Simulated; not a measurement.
Polarisability of the technetium ion Tc+, [Kr] 4d5 5s1, at imaginary frequency. Method: non-relativistic Kohn-Sham, PBE, spin-unpolarised, spherical densities, point nucleus; relativity is left out, which matters for an element this heavy; computed with a radial shooting solver on a logarithmic mesh with Libxc functionals. Response by self-consistent Sternheimer equations with the Hartree and adiabatic LDA kernel.

w (hartree),alpha1(iw) (bohr^3)
0.00266,39.16
0.0143,38.96
0.0360,37.91
0.0697,34.95
0.118,29.53
0.186,22.74
0.280,16.43
0.413,11.52
0.605,7.945
0.892,5.317
1.35,3.331
2.12,1.844
3.59,0.8371
6.94,0.2899
17.5,0.06726

Static values: alpha1 = 39.17 bohr^3 (5.804 angstrom^3; uncoupled 64.35). C6 = 289.0, triple-dipole C9 = 7584 atomic units. One-pole (London) frequency 4 C6 / (3 alpha1^2) = 0.251 hartree, against 0.403 for minus the highest occupied eigenvalue.

Run time: the run behind this needed 1.2 s on one thread (processor not recorded).
